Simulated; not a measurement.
Values are calculated unless marked as measured or tabulated.
Neutral thallium, configuration [Hg] 6p0.5 7s0.5 (fractional occupations, a model configuration). Level of theory: scalar-relativistic Kohn-Sham, Wu-Cohen GGA, spin-polarised, spherical densities, point nucleus; open shells are filled with parallel spins first (spin-orbit coupling, left out, can overturn this in heavy ions) (a radial shooting solver on a logarithmic mesh with Libxc functionals).

Unscreened Slater integrals over Kohn-Sham orbitals (cm^-1). They are taken over the spin-up orbitals. Empty in this configuration: 7p.

integral,value
"F0(7s,7s)",23871
"F0(7s,6p)",29409
"G1(7s,6p)",4077.0
"F0(7s,6s)",30328
"G0(7s,6s)",977.36
"F0(7s,5d)",31118
"G2(7s,5d)",878.90
"F0(7s,7p)",19091
"G1(7s,7p)",9496.7
"F0(6p,6p)",55471
"F2(6p,6p)",28819
"F0(6p,6s)",64591
"G1(6p,6s)",36524
"F0(6p,5d)",70810
"F2(6p,5d)",19614
"G1(6p,5d)",8404.7
"G3(6p,5d)",6610.8
"F0(6p,7p)",21659
"F2(6p,7p)",4418.3
"G0(6p,7p)",1258.8
"G2(6p,7p)",1542.3
"F0(6s,6s)",81301
"F0(6s,5d)",97047
"G2(6s,5d)",21552
"F0(6s,7p)",22358
"G1(6s,7p)",2247.4
"F0(5d,5d)",143060
"F2(5d,5d)",73696
"F4(5d,5d)",48755
"F0(5d,7p)",22904
"F2(5d,7p)",1903.5
"G1(5d,7p)",673.18
"G3(5d,7p)",556.29
"F0(7p,7p)",16638
"F2(7p,7p)",8825.3

Derived for the open shells (J is the average intra-shell exchange parameter used in DFT+U). 6p: J = F2/5 = 5764 cm^-1.

Cost: the calculation behind this took 0.52 s on one thread (processor not recorded).
